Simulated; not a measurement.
Reactions of CH3Cl3OZr, SMILES `C[O][Zr]([Cl])([Cl])[Cl]`.

Gas-phase electronic energies from the program, PBE0-D4/def2-TZVP geometries. CCSD(T)/CBS adds triple-zeta CCSD(T) − MP2 to the extrapolated MP2 energy (def2 sets, frozen cores). This one scheme is used for every species. DFT in def2-TZVPP. Elements past krypton have def2 core potentials. For I, Se, Sn, Zr outer-core shells are correlated without core-valence functions, which leaves a few kJ/mol of doubt a bond. Scalar relativity is left out up to krypton. One conformer a species, not always the lowest.

```csv
reaction,CCSD(T)/CBS(def2) (kJ/mol)
`C[O][Zr]([Cl])([Cl])[Cl]` + `C#C` → `C#[C][Zr]([Cl])([Cl])[Cl]` + CH₃OH,133
`C[O][Zr]([Cl])([Cl])[Cl]` + `CC[O][AlH][F]` → `CC(C)[O][AlH][F]` + `[OH][Zr]([Cl])([Cl])[Cl]`,-59
`C[O][Zr]([Cl])([Cl])[Cl]` + `C#[C][Al]([F])[Cl]` → `C#[C][Zr]([Cl])([Cl])[O]C` + `[F][Al]([Cl])[Cl]`,41
`C[O][Zr]([Cl])([Cl])[Cl]` + `[Cl][Sn]([Cl])([Cl])[I]` → `[Cl][Zr]([Cl])([Cl])[I]` + `C[O][Sn]([Cl])([Cl])[Cl]`,?
`C[O][Zr]([Cl])([Cl])[Cl]` + `N[SiH](O)F` → `[F][Zr]([Cl])([Cl])[Cl]` + `CO[SiH](N)O`,34
`C[O][Zr]([Cl])([Cl])[Cl]` + H₂Se → `[Cl][Zr]([Cl])([Cl])[SeH]` + CH₃OH,?
`C[O][Zr]([Cl])([Cl])[Cl]` + `CC(C)N[SiH3]` → `CC(C)[NH][Zr]([Cl])([Cl])[Cl]` + `CO[SiH3]`,24
`C[O][Zr]([Cl])([Cl])[Cl]` + `C[NH][Zr]([OH])([F])[Cl]` → `C[NH][Zr]([Cl])([Cl])[O]C` + `[OH][Zr]([F])([Cl])[Cl]`,-1
`C[O][Zr]([Cl])([Cl])[Cl]` + `CC(C)(C)N` → `C[O][Zr]([Cl])([Cl])[NH]C(C)(C)C` + HCl,?
```

(1) Fill in the missing values. (Estimate.)

Largest T1 diagnostic: 0.016, for `C#[C][Zr]([Cl])([Cl])[O]C`.

Results:

(1) The calculation gave: `C[O][Zr]([Cl])([Cl])[Cl]` + `[Cl][Sn]([Cl])([Cl])[I]` → `[Cl][Zr]([Cl])([Cl])[I]` + `C[O][Sn]([Cl])([Cl])[Cl]`: +91.3 kJ/mol; `C[O][Zr]([Cl])([Cl])[Cl]` + H₂Se → `[Cl][Zr]([Cl])([Cl])[SeH]` + CH₃OH: +55.9 kJ/mol; `C[O][Zr]([Cl])([Cl])[Cl]` + `CC(C)(C)N` → `C[O][Zr]([Cl])([Cl])[NH]C(C)(C)C` + HCl: +82.9 kJ/mol.

Wall times of runs on species here (2 to 23 atoms): PBE0-D4/def2-TZVPP single point (27 runs), 0.2 to 17 s each on 2 to 4 threads, plus one NVIDIA H100 GPU for 5 of the runs; PBE0-D4/def2-TZVP vibrational analysis (26 runs), 1.5 s to 5.1 min each on 2 to 4 threads, plus one NVIDIA H100 GPU for 5 of the runs. They ran on various AMD EPYC, Arm Neoverse and Intel Xeon processors (where recorded). Some hosts and some GPUs were shared, and the program was a development build.
